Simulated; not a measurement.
Consider the ligand exchange at the Si–F bond: `C[SiH](F)[SiH2]F` + HCl → `C[SiH](F)[SiH2]Cl` + H–F.

Calculated with an electronic-structure code (gas phase, PBE0-D4/def2-TZVP geometries, no zero-point term in ΔE). CBS: MP2 limit from def2 TZ/QZ plus the TZ coupled-cluster correction, frozen cores. This one scheme is used for every species. DFT in def2-TZVPP. HSE06 is defined as in plane-wave codes. Each species was taken in one conformer, which may not be the lowest.

**Question.** Is it downhill or uphill in electronic energy at CCSD(T)/CBS, and by how much? (Best estimate.)

**Answer.** The program gave: Uphill: ΔE = +23.4 kJ/mol.

**Question.** What do these levels give: PBE-D4, revPBE-D4, ωB97M-V, revPBE, HSE06, LC-ωPBE? (Estimate.)

**Answer.** The program gave: PBE-D4 18.7, revPBE-D4 15.8, ωB97M-V 26.2, revPBE 23.6, HSE06 21.1, LC-ωPBE 27.9 kJ/mol.

**Question.** What do rigid-rotor, harmonic-oscillator terms from PBE0-D4/def2-TZVP frequencies (298.15 K, 1 bar) make of the CCSD(T)/CBS value? (Estimate.)

**Answer.** The calculation gave: ΔZPE = +4.0 kJ/mol, ΔH = +28.1 kJ/mol, ΔS = -3 J/(mol·K), ΔG = +28.9 kJ/mol. Modes under 50 cm⁻¹ make the entropy rough.

Largest T1 diagnostic among the species: 0.012.

In def2-TZVPP, CCSD(T) changes the Hartree–Fock value by −12.6 kJ/mol (the triples alone add −2.6 kJ/mol) and MP2 changes it by −18.1 kJ/mol. The D4 term adds −7.0 kJ/mol with B3LYP and −3.8 kJ/mol with PBE0; it sums over pairs of atoms, weighted by their polarisabilities, and B3LYP, whose exchange is more repulsive, gets the larger term. Leaving LDA and LC-ωPBE aside and taking each functional with its dispersion term where it has one, the values, not all of them listed here, spread over 18.6 kJ/mol, from revPBE-D4 to CAM-B3LYP-D4.

B3LYP here is the variant with VWN-RPA as its local correlation; programs differ in this.

Wall times of runs on species here (2 to 11 atoms): revPBE-D4/def2-TZVPP single point (4 runs), 0.15 to 2 s each; PBE0-D4/def2-TZVPP single point (4 runs), 0.15 to 3.2 s each; B3LYP-D4/def2-TZVPP single point (4 runs), 0.25 to 4.7 s each; B97M-V/def2-TZVPP single point (4 runs), 0.45 to 9 s each; PBE0-D4/def2-TZVP relaxation (4 runs), 0.65 to 30 s each; PBE0-D4/def2-TZVP vibrational analysis (4 runs), 1.2 s to 2.2 min each. They ran on 2 to 4 threads of Arm Neoverse V1 or Intel Xeon at 2.8 GHz (where recorded). Some hosts were shared, and the program was a development build.
